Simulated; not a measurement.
CH4FGeO: structure from calculated spectroscopic constants

These gas-phase data were calculated for one isomer of CH4FGeO at B3LYP-D3(BJ)/def2-SVP (harmonic, unscaled wavenumbers; equilibrium rotational constants with average atomic masses):

```
rotational constants            : 5.619, 5.078, 3.276 GHz
all wavenumbers above 1500 cm⁻¹ : 3824, 3175, 3161, 3046
```

Candidates:

(1) `C[O][GeH][F]`, a doublet
(2) `O[CH2][GeH][F]`, a doublet
(3) `[CH3][Ge]([OH])[F]`, a doublet

**Question.** Assign the data to one candidate and say why.

**Answer.** Candidate (3). The band at 3824 cm⁻¹ lies where the O–H stretch is expected; (1) has no mode between 3300 and 4000 cm⁻¹. No mode falls between 1900 and 2250 cm⁻¹, where the Ge–H stretch of (2) would stand.

The same quantities for all candidates:

```
     rotational constants (GHz)  wavenumbers above 1500 cm⁻¹  E above the lowest, B3LYP-D3(BJ)/def2-SVP (kcal/mol)
(1)         13.81, 2.866, 2.461       3095, 3053, 2980, 1871                                                  20.3
(2)         7.446, 3.641, 2.698       3756, 3124, 3023, 1968                                                  32.9
(3)         5.619, 5.078, 3.276       3824, 3175, 3161, 3046                                                   0.0
```

Harmonic stretches to hydrogen usually lie a few per cent above observed fundamentals. Each candidate is one conformer. Open shells are spin-unrestricted. Programs: an electronic-structure code.

Timing: 6 timed runs behind this (inputs of 8 atoms) took 50 s to 1.8 min of wall time each (median 93 s), on 2 threads of Arm Neoverse V1. Launch command: `dft run input.yaml --threads 2 --pin off --max-ram 4350MiB --events-out events.jsonl --progress --plain --runs-dir runs`. The hosts were shared, and the program was a development build.
